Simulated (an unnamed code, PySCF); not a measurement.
Breaking the Si1–H2 bond in H2OSi (SMILES O[SiH]) (multiplicity 1 held, fragments rigid). Energies count from the point at 1.545 Å.
Geometry at that point (charge 0, multiplicity 1):
```xyz
4

Si    -0.378    -0.335     0.394
H     -1.537    -0.168    -0.614
O      0.783     0.496    -0.450
H      0.564     0.885    -1.304
```

| level | energy at R = 4.946 Å (kJ/mol) | cost |
|---|---|---|
| R-HF/3-21G | 618.8 | - |
| R-HF/6-31G* | 620.3 | - |
| U-HF/6-31G* | 238.9 | - |
| R-HF/cc-pV(T+d)Z | 578.4 | - |
| U-HF/cc-pV(T+d)Z | 241.6 | - |
| R-PBE/cc-pV(T+d)Z | 389.4 | ×1 |
| U-PBE/cc-pV(T+d)Z | 308.9 | - |
| R-r2SCAN/cc-pV(T+d)Z | 419.9 | ×2 |
| U-r2SCAN/cc-pV(T+d)Z | 310.7 | - |
| R-B3LYP/6-31G* | 443.5 | - |
| U-B3LYP/6-31G* | 316.7 | - |
| R-B3LYP/cc-pV(T+d)Z | 429.6 | ×0.6 |
| U-B3LYP/cc-pV(T+d)Z | 320.9 | - |
| R-wB97X-V/cc-pV(T+d)Z | 543.4 | ×1 |
| U-wB97X-V/cc-pV(T+d)Z | 325.6 | - |
| R-MP2/6-31G* | 414.3 | - |
| R-MP2/cc-pV(T+d)Z | 465.4 | - |
| U-MP2/cc-pV(T+d)Z | 298.9 | - |
| R-SCS-MP2/cc-pV(T+d)Z | 444.6 | - |
| U-SCS-MP2/cc-pV(T+d)Z | 308.9 | - |
| R-CCSD/cc-pV(T+d)Z | 368.0 | - |
| U-CCSD/cc-pV(T+d)Z | 321.6 | - |
| R-CCSD(T)/cc-pV(T+d)Z | 216.3 | ×5 |
| U-CCSD(T)/cc-pV(T+d)Z | 322.7 | - |
| CASSCF(2,2)/cc-pV(T+d)Z | 289.7 | - |
| SC-NEVPT2 on CASSCF(2,2)/cc-pV(T+d)Z | 300.6 | - |
| FIC-NEVPT4(SD) on CASSCF(2,2)/cc-pV(T+d)Z | 315.3 | - |
| FIC-MRCISD on CASSCF(2,2)/cc-pV(T+d)Z | 318.7 | - |
| FIC-MRCISD+Q on CASSCF(2,2)/cc-pV(T+d)Z | 322.2 | - |

The rows run from 216.3 (R-CCSD(T)/cc-pV(T+d)Z) to 620.3 kJ/mol (R-HF/6-31G*). In cc-pV(T+d)Z the value moves R-HF 578.4, R-MP2 465.4, R-CCSD 368.0, R-CCSD(T) 216.3, a shift of -362.1 from R-HF to R-CCSD(T). At this distance restricted coupled cluster breaks down: R-CCSD ends too high and R-CCSD(T) far too low (FIC-MRCISD+Q gives 322.2), a failure of the method on a closed-shell reference and not the bond's true energy. The 4 U-functionals in cc-pV(T+d)Z without D3 or D4 span 16.7, from U-PBE to U-wB97X-V.

R- and RO- levels are restricted; in cc, def2 and unpolarised 6-31G sets they are followed outwards from rest. Unrestricted levels (U-) break spin symmetry where that is lower. Active spaces are followed from a long bond inwards. Curves can end on different states.

Correlated levels freeze the cores. Rows in 3-21G, 6-31G* carry no dispersion term and start afresh at each structure (6-31G* with six Cartesian d functions). MP2/6-31G* freezes PySCF's default core.

Doubts at one or more of the structures used: a restricted determinant that unrestricted orbitals would lower (R-HF/3-21G, R-HF/6-31G*, R-HF/cc-pV(T+d)Z, R-PBE/cc-pV(T+d)Z, R-r2SCAN/cc-pV(T+d)Z, R-B3LYP/6-31G*, R-B3LYP/cc-pV(T+d)Z, R-wB97X-V/cc-pV(T+d)Z, R-MP2/6-31G*, R-MP2/cc-pV(T+d)Z, R-SCS-MP2/cc-pV(T+d)Z, R-CCSD/cc-pV(T+d)Z, R-CCSD(T)/cc-pV(T+d)Z); a spin-contaminated determinant (U-HF/6-31G*, U-HF/cc-pV(T+d)Z, U-PBE/cc-pV(T+d)Z, U-r2SCAN/cc-pV(T+d)Z, U-B3LYP/6-31G*, U-B3LYP/cc-pV(T+d)Z, U-wB97X-V/cc-pV(T+d)Z, U-MP2/cc-pV(T+d)Z, U-SCS-MP2/cc-pV(T+d)Z, U-CCSD/cc-pV(T+d)Z, U-CCSD(T)/cc-pV(T+d)Z); other coupled-cluster roots lie near (R-CCSD/cc-pV(T+d)Z, R-CCSD(T)/cc-pV(T+d)Z); T1 above 0.05 (R-CCSD/cc-pV(T+d)Z, U-CCSD/cc-pV(T+d)Z, R-CCSD(T)/cc-pV(T+d)Z, U-CCSD(T)/cc-pV(T+d)Z).

Run with the unnamed code (Gaussian orbitals); PySCF for 3-21G rows, 6-31G* rows.

Costs are rough ratios of core time to R-PBE/cc-pV(T+d)Z (about 2.2 s over the structures, on one shared machine); a dash marks a level with no comparable run of its own.

The unnamed code is a first-principles code.
